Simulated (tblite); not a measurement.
Species: C2H8F3NSi2.
SMILES with atom numbers: `[NH2:1][Si@@H:2]([CH2:3][SiH3:4])[C:5]([F:6])([F:7])[F:8]` (hydrogens: H9, H10 on N1; H11 on Si2; H12, H13 on C3; H14, H15, H16 on Si4)

Computed with GFN2-xTB (tblite), gas phase: L-BFGS steps from a force-field or distance-geometry start until the largest atomic force falls under 0.01 eV/Å.

Geometry at step 22:
```
atom  x, y, z in Å
N1     -1.5168   -1.6917    0.4600
Si2    -0.6180   -0.2297    0.4363
C3      0.9836   -0.4055   -0.5528
Si4     2.5229    0.4343    0.2178
C5     -1.7859    1.0152   -0.4968
F6     -2.2163    1.9793    0.3476
F7     -2.9045    0.4793   -1.0273
F8     -1.1785    1.6673   -1.5100
H9     -2.5238   -1.6919    0.5015
H10    -1.1568   -2.4964    0.9441
H11    -0.4177    0.4789    1.7016
H12     0.8384    0.0134   -1.5484
H13     1.1889   -1.4613   -0.7185
H14     3.7396   -0.3007   -0.1631
H15     2.3981    0.4118    1.6865
H16     2.6393    1.8067   -0.2897
```

Q: Give the atomic forces at this geometry.

A: 
```json
{"atom": "N1", "Fx (eV/Å)": "-0.006", "Fy (eV/Å)": "0.034", "Fz (eV/Å)": "-0.001"}
{"atom": "Si2", "Fx (eV/Å)": "0.038", "Fy (eV/Å)": "-0.031", "Fz (eV/Å)": "-0.036"}
{"atom": "C3", "Fx (eV/Å)": "0.076", "Fy (eV/Å)": "-0.002", "Fz (eV/Å)": "-0.051"}
{"atom": "Si4", "Fx (eV/Å)": "0.020", "Fy (eV/Å)": "-0.006", "Fz (eV/Å)": "-0.011"}
{"atom": "C5", "Fx (eV/Å)": "-0.056", "Fy (eV/Å)": "0.063", "Fz (eV/Å)": "-0.029"}
{"atom": "F6", "Fx (eV/Å)": "-0.041", "Fy (eV/Å)": "0.052", "Fz (eV/Å)": "-0.010"}
{"atom": "F7", "Fx (eV/Å)": "0.005", "Fy (eV/Å)": "-0.078", "Fz (eV/Å)": "0.013"}
{"atom": "F8", "Fx (eV/Å)": "0.009", "Fy (eV/Å)": "0.000", "Fz (eV/Å)": "-0.012"}
{"atom": "H9", "Fx (eV/Å)": "-0.028", "Fy (eV/Å)": "0.079", "Fz (eV/Å)": "-0.036"}
{"atom": "H10", "Fx (eV/Å)": "0.074", "Fy (eV/Å)": "-0.024", "Fz (eV/Å)": "-0.009"}
{"atom": "H11", "Fx (eV/Å)": "-0.019", "Fy (eV/Å)": "-0.026", "Fz (eV/Å)": "0.142"}
{"atom": "H12", "Fx (eV/Å)": "0.009", "Fy (eV/Å)": "0.027", "Fz (eV/Å)": "-0.014"}
{"atom": "H13", "Fx (eV/Å)": "0.027", "Fy (eV/Å)": "-0.039", "Fz (eV/Å)": "0.102"}
{"atom": "H14", "Fx (eV/Å)": "-0.111", "Fy (eV/Å)": "0.015", "Fz (eV/Å)": "0.013"}
{"atom": "H15", "Fx (eV/Å)": "0.046", "Fy (eV/Å)": "0.014", "Fz (eV/Å)": "-0.158"}
{"atom": "H16", "Fx (eV/Å)": "-0.043", "Fy (eV/Å)": "-0.078", "Fz (eV/Å)": "0.096"}
```

The largest, 0.17 eV/Å, acts on H15; the rms over all components is 0.054 eV/Å. The forces sum to zero within rounding, as they must for an isolated molecule in no field.

Q: Give the force on H15 in Eh/bohr and in nN.

A: 0.165 eV/Å ÷ 51.422 = 0.00321 Eh/bohr, and 0.165 eV/Å × 1.602 = 0.26 nN.

Q: How far is this geometry from the end of the optimisation?

A: 0.114 eV above it, and 0.769 Å rms away after alignment. The bonds farthest from their final lengths, with half the difference of the two atoms' forces along the bond (positive lengthens):

```
   bond  now (Å)  final (Å)  force along bond (eV/Å)
Si4–H15    1.474      1.465                    -0.07
Si4–H16    1.468      1.459                    -0.05
 Si2–C3    1.891      1.885                    +0.02
 C3–Si4    1.915      1.910                    -0.02
Si4–H14    1.472      1.467                    -0.06
Si2–H11    1.464      1.469                    +0.07
```

The angle farthest from its final value is Si2–C5–F7, 115.6° against 112.7°.

What follows is the cost of the whole relaxation. Hardware: Arm Neoverse N1, one thread, no GPU, shared host with 64 logical CPUs at a one-minute load of 60. Cost: 2.5 s wall.
